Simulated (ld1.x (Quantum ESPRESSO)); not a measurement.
**Pseudopotential generation for O: RRKJ, BLYP, scalar-relativistic.**

ld1.x (Quantum ESPRESSO) 7.5 input, shortened:

```
&input
   title='O', zed=8., rel=1, dft='BLYP', iswitch=3,
   config='[He] 2s1 2p5 3d-2'
 /
 &inputp
   pseudotype=2, tm=.false., lloc=0,
   nlcc=.false.
 /
3
2P  2  1   5.00   0.00  1.85  1.85  0.0
3D  3  2  -2.00   0.20  1.60  1.60  0.0
2S  1  0   1.00   0.00  0.80  0.80  0.0
 &test
   configts(1)='2s1 2p5'
 /
```

All-electron outer shells of the reference configuration (BLYP, scalar-relativistic, ld1.x):

```tsv
shell	level (eV)	outermost node (bohr)	outermost maximum (bohr)
1s	-516.11	–	0.13
2s	-24.28	0.28	0.87
2p	-9.43	–	0.82
```

Estimate the cutoffs (Ry, on a coarse ladder) from which the occupation-weighted sum of valence levels, in a spherical-Bessel basis at the reference potential, stays within 10 and 1 mRy of its value at 400 Ry.

70 Ry and 180 Ry.

Does the potential have ghost states?

No extra level below or beside the all-electron valence levels (p, d, s, f tested).

Which valence shell sets the plane-wave cutoff?

2s: its level needs 180 Ry to come within 1 mRy, against 40 Ry for 2p.

Tests: 2s2 2p4; 2s2 2p3; 2s2 2p2; 2s2 2p4.3; 2s0 2p6; 2s2 2p3.5; 2s2 2p0. Which has the largest error in its energy relative to the reference configuration, and how large is it?

2s2 2p0, with +8085 meV (all-electron minus pseudo) on +166.17 eV.

Cost: the run behind this needed 1.9 s on one thread (processor not recorded).
